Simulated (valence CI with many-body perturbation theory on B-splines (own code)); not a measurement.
E1 line list for Lr⁹⁷⁺

Calculated by configuration interaction combined with many-body perturbation theory (CI+MBPT): four valence electrons over a frozen Dirac-Fock core [He], a basis of 11 s, 11 p, 10 d, 8 f, 5 g, 2 h functions for each j, with the one-electron correlation potential Σ1 (screened to all orders), the two-electron term Σ2, the three-electron term Σ3, Breit, model QED; selected single and double excitations, second order for the rest, scaled by the run's own slope (own B-spline code, finite nucleus).

No measured spectrum was set against this ion. As an estimate, large intervals hold to a few tenths of a per cent, small ones and those within an open d or f shell to about a per cent. Among the levels kept, up to 1200 cm⁻¹ of a level comes from second order outside the variational space, and about a tenth of that is noise between levels of different J, which matters for small intervals.

Lines 1 to 50 of 600 in falling wavelength, among levels below 35940 eV, chosen from the strongest by gf and those to the six lowest levels. Wavelengths and rates use the calculated energies. Electric multipoles are in the length gauge with retardation, E1 and E2 with the static RPA response of the core. Weak lines are less certain than strong ones. Lines between different terms over intervals too small for the method are left out, as are lines whose strength nearly cancels. The highest levels of a list are the least certain.

Levels are named by their leading jj configuration (3d3/2^4 stands for four electrons in 3d with j = 3/2), which in mixed levels can hold well under half, so a name can repeat and another be missing. Letters in brackets count levels of one name in rising energy.

```
λ vac (Å)                           Upper                           Lower   A (s⁻¹)  log gf  Branch %
    121.1          (2s 2p1/2^2 4f7/2) J=3          (2s 2p1/2^2 4d5/2) J=2  1.19e+10   -0.74       0.0
    113.8          (2s^2 2p1/2 4f7/2) J=4          (2s^2 2p1/2 4d5/2) J=3  1.50e+10   -0.58       0.0
    113.5          (2s^2 2p1/2 4f7/2) J=3          (2s^2 2p1/2 4d5/2) J=2  1.44e+10   -0.71       0.0
    112.7          (2s 2p1/2^2 4f7/2) J=4          (2s 2p1/2^2 4d5/2) J=3  1.47e+10   -0.60       0.0
    58.45          (2s^2 2p1/2 4f5/2) J=2          (2s^2 2p1/2 4d3/2) J=1  9.22e+10   -0.63       0.0
    57.46          (2s 2p1/2^2 4f5/2) J=3          (2s 2p1/2^2 4d3/2) J=2  1.08e+11   -0.43       0.0
    56.55          (2s 2p1/2^2 4f5/2) J=2          (2s 2p1/2^2 4d3/2) J=1  1.03e+11   -0.61       0.0
    55.80          (2s^2 2p1/2 4f5/2) J=3          (2s^2 2p1/2 4d3/2) J=2  1.18e+11   -0.41       0.0
    52.15          (2s 2p1/2^2 4d5/2) J=3          (2s 2p1/2^2 4p3/2) J=2  2.43e+11   -0.16       0.0
    51.34  (2s 2p1/2 2p3/2 3p1/2) J=2 [b]         (2s 2p1/2 2p3/2 3s) J=3  3.48e+10   -1.16       0.0
    51.25          (2s^2 2p1/2 4d5/2) J=2          (2s^2 2p1/2 4p3/2) J=2  2.52e+10   -1.30       0.0
    51.19          (2s^2 2p1/2 4d5/2) J=3          (2s^2 2p1/2 4p3/2) J=2  2.56e+11   -0.15       0.0
    51.06          (2s 2p1/2^2 4d5/2) J=2          (2s 2p1/2^2 4p3/2) J=1  2.35e+11   -0.34       0.0
    50.96          (2s^2 2p1/2 4d5/2) J=2          (2s^2 2p1/2 4p3/2) J=1  2.32e+11   -0.35       0.0
    30.62      (2s 2p1/2 2p3/2^2) J=2 [a]              (2s^2 2p3/2^2) J=2  5.61e+09   -2.40       0.0
    27.71          (2s 2p1/2 2p3/2^2) J=3              (2s^2 2p3/2^2) J=2  2.52e+10   -1.69       0.0
    25.36          (2s 2p1/2^2 3d5/2) J=3          (2s^2 2p1/2 3d5/2) J=2  9.57e+10   -1.19       0.0
    25.26       (2p1/2^2 2p3/2 3d5/2) J=4  (2s 2p1/2 2p3/2 3d5/2) J=3 [c]  9.60e+10   -1.08       0.0
    24.49       (2p1/2^2 2p3/2 3d5/2) J=3  (2s 2p1/2 2p3/2 3d5/2) J=2 [c]  1.02e+11   -1.19       0.0
    24.01          (2s 2p1/2^2 2p3/2) J=2          (2s^2 2p1/2 2p3/2) J=2  3.39e+10   -1.83      41.1
    23.42          (2s 2p1/2^2 2p3/2) J=2          (2s^2 2p1/2 2p3/2) J=1  3.80e+10   -1.81      46.1
    23.03       (2p1/2^2 2p3/2 3d5/2) J=1       (2p1/2^2 2p3/2 3p3/2) J=0  3.57e+11   -1.07       0.0
    22.83       (2p1/2^2 2p3/2 3d5/2) J=2       (2p1/2^2 2p3/2 3p3/2) J=2  2.72e+11   -0.97       0.0
    22.59  (2s 2p1/2 2p3/2 3d5/2) J=3 [a]  (2s 2p1/2 2p3/2 3p3/2) J=2 [b]  9.62e+10   -1.29       0.0
    22.30          (2s^2 2p3/2 3d5/2) J=1          (2s^2 2p3/2 3p3/2) J=0  3.85e+11   -1.07       0.0
    22.28          (2s^2 2p3/2 3d5/2) J=2          (2s^2 2p3/2 3p3/2) J=2  2.79e+11   -0.98       0.0
    21.98       (2p1/2^2 2p3/2 3d5/2) J=3       (2p1/2^2 2p3/2 3p3/2) J=2  5.21e+11   -0.58       0.0
    21.93  (2s 2p1/2 2p3/2 3d5/2) J=3 [b]  (2s 2p1/2 2p3/2 3p3/2) J=3 [b]  2.69e+11   -0.87       0.0
    21.92  (2s 2p1/2 2p3/2 3d5/2) J=1 [d]  (2s 2p1/2 2p3/2 3p3/2) J=1 [d]  2.86e+11   -1.21       0.0
    21.77  (2s 2p1/2 2p3/2 3d5/2) J=4 [b]  (2s 2p1/2 2p3/2 3p3/2) J=3 [b]  5.77e+11   -0.43       0.0
    21.69          (2s 2p1/2^2 3d5/2) J=3          (2s 2p1/2^2 3p3/2) J=2  6.82e+11   -0.47       0.0
    21.69  (2s 2p1/2 2p3/2 3d5/2) J=2 [d]  (2s 2p1/2 2p3/2 3p3/2) J=1 [d]  4.07e+11   -0.84       0.0
    21.68  (2s 2p1/2 2p3/2 3d5/2) J=2 [a]  (2s 2p1/2 2p3/2 3p3/2) J=2 [a]  1.53e+11   -1.27       0.0
    21.66  (2s 2p1/2 2p3/2 3d5/2) J=2 [b]  (2s 2p1/2 2p3/2 3p3/2) J=1 [b]  2.18e+11   -1.11       0.0
    21.66       (2p1/2^2 2p3/2 3d5/2) J=2  (2s 2p1/2 2p3/2 3d5/2) J=1 [c]  3.29e+11   -0.94       0.0
    21.62       (2p1/2^2 2p3/2 3d5/2) J=4       (2p1/2^2 2p3/2 3p3/2) J=3  6.75e+11   -0.37       0.1
    21.60  (2s 2p1/2 2p3/2 3d5/2) J=4 [a]  (2s 2p1/2 2p3/2 3p3/2) J=3 [a]  7.84e+11   -0.31       0.6
    21.60  (2s 2p1/2 2p3/2 3d5/2) J=2 [c]  (2s 2p1/2 2p3/2 3p3/2) J=1 [c]  5.91e+11   -0.68       0.0
    21.56  (2s 2p1/2 2p3/2 3d5/2) J=1 [a]  (2s 2p1/2 2p3/2 3p3/2) J=0 [a]  2.75e+11   -1.24       0.0
    21.55  (2s 2p1/2 2p3/2 3d5/2) J=3 [a]  (2s 2p1/2 2p3/2 3p3/2) J=2 [a]  5.13e+11   -0.60       0.0
    21.52          (2s^2 2p3/2 3d5/2) J=3          (2s^2 2p3/2 3p3/2) J=2  6.69e+11   -0.49       0.0
    21.52  (2s 2p1/2 2p3/2 3d5/2) J=3 [d]  (2s 2p1/2 2p3/2 3p3/2) J=2 [d]  6.04e+11   -0.53       0.0
    21.46      (2s 2p1/2 2p3/2 3d5/2) J=5      (2s 2p1/2 2p3/2 3p3/2) J=4  7.30e+11   -0.26      29.3
    21.41  (2s 2p1/2 2p3/2 3d5/2) J=1 [d]  (2s 2p1/2 2p3/2 3p3/2) J=0 [b]  3.85e+11   -1.10       0.0
    21.41          (2s 2p1/2^2 3d5/2) J=2          (2s 2p1/2^2 3p3/2) J=1  7.48e+11   -0.59       0.0
    21.39          (2s^2 2p1/2 3d5/2) J=2          (2s^2 2p1/2 3p3/2) J=1  7.85e+11   -0.57       0.0
    21.35          (2s^2 2p1/2 3d5/2) J=3          (2s^2 2p1/2 3p3/2) J=2  8.14e+11   -0.41       0.0
    21.29  (2s 2p1/2 2p3/2 3d5/2) J=3 [b]  (2s 2p1/2 2p3/2 3p3/2) J=2 [b]  2.92e+11   -0.86       0.0
    21.29  (2s 2p1/2 2p3/2 3d5/2) J=3 [c]  (2s 2p1/2 2p3/2 3p3/2) J=2 [c]  8.27e+11   -0.41       0.0
    21.29  (2s 2p1/2 2p3/2 3d5/2) J=4 [c]  (2s 2p1/2 2p3/2 3p3/2) J=3 [c]  7.95e+11   -0.31       0.0
```

Question: How does gf follow from A for the line at 21.35 Å?

Answer: gf = 1.4992 × (2J+1)_upper × A / σ², with σ = 4683924 cm⁻¹ and 2J+1 = 7: gf = 0.389.

Cost: the calculation behind this took 81 s on one thread of Intel Xeon Platinum 8488C (Sapphire Rapids). The host was shared with other jobs.
